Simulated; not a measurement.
Question: Db3+, 102 electrons, occupied as [Rn] 5f14 6d2. All-electron calculation, Dirac Kohn-Sham, LDA (Slater exchange, Perdew-Zunger correlation), spin-unpolarised, spherical densities, finite nucleus; open shells fill j = l - 1/2 first; Fermi nuclear charge, rms radius 5.96 fm (estimated from 0.836 A^(1/3) + 0.57 fm). Program: a radial shooting solver on a logarithmic mesh with Libxc functionals. Some entries of the table are withheld. Estimate them.

orbital  occ.  eigenvalue (eV)  r(max) (bohr)
1s1/2       2        -160988.2       0.006225
2s1/2       2        -31741.79        0.03913
2p1/2       2        -30830.57        0.02655
2p3/2       4        -23267.14        0.03735
3s1/2       2        -8358.493         0.1116
3p1/2       2              (1)         0.1022
3p3/2       4              (2)         0.1233
3d3/2       4        -5434.729        0.09368
3d5/2       6        -5102.900        0.09903
4s1/2       2        -2309.527         0.2472
4p1/2       2        -2101.790         0.2417
4p3/2       4        -1601.995         0.2811
4d3/2       4        -1275.088            (3)
4d5/2       6        -1189.217            (4)
4f5/2       6        -758.2500         0.2293
4f7/2       8        -733.7194         0.2338
5s1/2       2        -574.0133         0.4974
5p1/2       2        -484.8820         0.5046
5p3/2       4        -348.9448         0.5814
5d3/2       4        -218.6457            (5)
5d5/2       6        -198.8497            (6)
6s1/2       2        -110.0983          1.024
6p1/2       2         -81.6806            (7)
6p3/2       4         -58.6540            (8)
5f5/2       6         -51.7352         0.7161
5f7/2       8         -48.3828         0.7314
6d3/2       2         -28.3927          1.682
6d5/2       0         -26.7440          1.775

Answer: 
(1) 3p1/2 eigenvalue (eV): -7922.788
(2) 3p3/2 eigenvalue (eV): -6121.480
(3) 4d3/2 r(max) (bohr): 0.2672
(4) 4d5/2 r(max) (bohr): 0.2778
(5) 5d3/2 r(max) (bohr): 0.6087
(6) 5d5/2 r(max) (bohr): 0.6320
(7) 6p1/2 r(max) (bohr): 1.095
(8) 6p3/2 r(max) (bohr): 1.307

Timing: the run behind this took 0.15 s of wall time on one thread (processor not recorded).
